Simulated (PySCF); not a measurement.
Vertical excitations of a molecule C₂H₄GeN₂ from TDDFT-B3LYP/def2-SVPD in PySCF, as energy in eV (oscillator strength): 3.50 (0.000), 5.60 (0.170), 5.63 (0.002), 6.31 (0.004), 6.45 (0.004), 6.54 (0.051), 6.62 (0.006), 6.91 (0.236), 7.24 (0.044), 7.27 (0.001). Lowest triplet (TDA): 2.99 eV. Geometry: B3LYP-D3(BJ)/def2-SVP. Other conformers were not sampled.

Question: Which structure fits?
A) N#C/N=[CH]\[GeH3]
B) C1=[N][GeH2][N]=C1
C) [CH]1=NC=[N][GeH2]1
D) N#C/C=[N]\[GeH3]

Answer: A, N#C/N=[CH]\[GeH3]
